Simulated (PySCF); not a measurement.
Input for PySCF:
```python
from pyscf import gto, scf, dft

mol = gto.M(
    atom='''
S    -0.00426082    0.01335767    1.14805323
C     0.01929047    1.29020021   -0.06753540
C    -0.01728820   -1.19482996   -0.08588622
C     0.01570540    0.73094110   -1.26843948
C    -0.00465609   -0.66848623   -1.33994694
H     0.03310944    2.31060780    0.24930890
H    -0.03364272   -2.22856990    0.19962805
H    -0.00960313   -1.24271139   -2.24694036
''',
    basis='6-311g**',
    spin=1,
    verbose=4,
)

mf = dft.UKS(mol)
mf.xc = 'camb3lyp'
mf.kernel()
mf.analyze()
```

What does this run give for the dipole moment, number of basis functions, total energy, nuclear repulsion energy, HOMO energy, <S^2>?


| Quantity | Value |
|---|---|
| dipole moment | 0.55 D |
| number of basis functions | 116 |
| total energy | -552.274860 Ha |
| nuclear repulsion energy | 193.3419 Eh |
| HOMO energy | -8.32 eV |
| <S^2> | 0.759 |

These values belong to the state on which the SCF converged, which isn't shown to be the lowest.
